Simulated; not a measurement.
Geometry optimisation, DFT PBE, scalar-relativistic, plane waves, PAW.

Input:

```yaml
crystal:
  lattice:
    - [7.67918, 0.0, 0.0]
    - [3.83959, 6.650365, 0.0]
    - [0.0, 0.0, 18.128765]
  atoms:
    - { symbol: H, position: [0.16666666, 0.16666666, 0.05516096] }
    - { symbol: H, position: [0.66666664, 0.16666666, 0.05516096] }
    - { symbol: H, position: [0.16666666, 0.66666663, 0.05516096] }
    - { symbol: H, position: [0.66666664, 0.66666663, 0.05516096] }
    - { symbol: Si, position: [0.16666666, 0.16666666, 0.13790239] }
    - { symbol: Si, position: [0.66666664, 0.16666666, 0.13790239] }
    - { symbol: Si, position: [0.16666666, 0.66666663, 0.13790239] }
    - { symbol: Si, position: [0.66666664, 0.66666663, 0.13790239] }
    - { symbol: Si, position: [-0.16666666, 0.33333332, 0.18113495] }
    - { symbol: Si, position: [0.33333332, 0.33333332, 0.18113495] }
    - { symbol: Si, position: [-0.16666666, 0.83333329, 0.18113495] }
    - { symbol: Si, position: [0.33333332, 0.83333329, 0.18113495] }
    - { symbol: Si, position: [-0.16666666, 0.33333332, 0.31083264] }
    - { symbol: Si, position: [0.33333332, 0.33333332, 0.31083264] }
    - { symbol: Si, position: [-0.16666666, 0.83333329, 0.31083264] }
    - { symbol: Si, position: [0.33333332, 0.83333329, 0.31083264] }
    - { symbol: Si, position: [0.0, 0.0, 0.35406521] }
    - { symbol: Si, position: [0.49999998, 0.0, 0.35406521] }
    - { symbol: Si, position: [0.0, 0.49999997, 0.35406521] }
    - { symbol: Si, position: [0.49999998, 0.49999997, 0.35406521] }
    - { symbol: F, position: [0.49999998, 0.0, 0.44839044] }
    - { symbol: F, position: [0.0, 0.49999997, 0.44839044] }
    - { symbol: F, position: [0.49999998, 0.49999997, 0.44839044] }
    - { symbol: Ge, position: [0.0, 0.83333329, 0.46438712], spin: 1.0 }
    - { symbol: H, position: [0.16666666, 0.99999995, 0.43129055] }
    - { symbol: H, position: [-0.11833443, 0.76236511, 0.52804286] }
magnetization:
  spin_polarized: true
basis:
  ecutwfc: 420.0
kpoints:
  mp_grid: { grid: [2, 2, 1] }
hamiltonian:
  xc: pbe
  pseudopotentials: { kind: paw, paw: { folder: soft_1 } }
scf:
  occupations: { method: gaussian, width: 0.05 }
  lower_state_search: "off"
relax:
  f_tol: 0.03
  max_steps: 60
  adjacent_minimum: "off"
  constraints: [{ sites: [0, 1, 2, 3, 4, 5, 6, 7] }]
```

Launched with:

```bash
$ dft run input.yaml --threads 4 --pin off --max-ram 10240MiB --backend cpu --events-out ev --progress --plain --runs-dir out
```

Task: Where does it end, and by what steps?

Result: The forces met the threshold. Limits of this set-up: coarse k mesh, thin slab, slab without dipole correction, no dispersion correction for a molecule that may bind weakly. After 12 steps the energy has fallen by 2.452 eV; H26 moved furthest, 1.36 Å. Joined: Si17–H25 (1.90 → 1.61 Å).

```json
{"step": "0", "energy less start (eV)": "0.0000", "largest force component (eV/Å)": "1.859", "accepted": "yes"}
{"step": "1", "energy less start (eV)": "-0.9005", "largest force component (eV/Å)": "1.406", "accepted": "yes"}
{"step": "2", "energy less start (eV)": "-1.4626", "largest force component (eV/Å)": "0.771", "accepted": "yes"}
{"step": "3", "energy less start (eV)": "-1.7940", "largest force component (eV/Å)": "0.548", "accepted": "yes"}
{"step": "4", "energy less start (eV)": "-2.0046", "largest force component (eV/Å)": "0.557", "accepted": "yes"}
{"step": "5", "energy less start (eV)": "-2.1824", "largest force component (eV/Å)": "0.426", "accepted": "yes"}
{"step": "6", "energy less start (eV)": "-2.3344", "largest force component (eV/Å)": "0.384", "accepted": "yes"}
{"step": "7", "energy less start (eV)": "-2.3985", "largest force component (eV/Å)": "0.197", "accepted": "yes"}
{"step": "8", "energy less start (eV)": "-2.4281", "largest force component (eV/Å)": "0.092", "accepted": "yes"}
{"step": "9", "energy less start (eV)": "-2.4400", "largest force component (eV/Å)": "0.209", "accepted": "yes"}
{"step": "10", "energy less start (eV)": "-2.4489", "largest force component (eV/Å)": "0.141", "accepted": "yes"}
{"step": "11", "energy less start (eV)": "-2.4511", "largest force component (eV/Å)": "0.037", "accepted": "yes"}
{"step": "12", "energy less start (eV)": "-2.4520", "largest force component (eV/Å)": "0.026", "accepted": "yes"}
```

```xyz
26
Lattice="7.6792 0.0000 0.0000 3.8396 6.6504 0.0000 0.0000 0.0000 18.1288" Properties=species:S:1:pos:R:3
H 1.920 1.108 1.000
H 5.759 1.108 1.000
H 3.840 4.434 1.000
H 7.679 4.434 1.000
Si 1.920 1.108 2.500
Si 5.759 1.108 2.500
Si 3.840 4.434 2.500
Si 7.679 4.434 2.500
Si 0.001 2.218 3.229
Si 3.842 2.221 3.264
Si 1.913 5.543 3.308
Si 5.763 5.538 3.254
Si 0.031 2.242 5.565
Si 3.864 2.252 5.629
Si 1.944 5.572 5.720
Si 5.798 5.547 5.610
Si 0.057 0.022 6.360
Si 3.835 0.045 6.406
Si 1.934 3.329 6.398
Si 5.805 3.329 6.381
F 3.640 0.085 8.024
F 1.800 3.142 8.023
F 5.919 3.244 8.005
Ge 3.545 5.437 8.697
H 4.037 7.043 7.925
H 2.094 6.118 8.704
```

Whether the end is a true minimum wasn't checked by a vibrational analysis.

Run time: 120 s on 4 threads of Arm Neoverse V2 (shared host), peak memory 2 GiB.
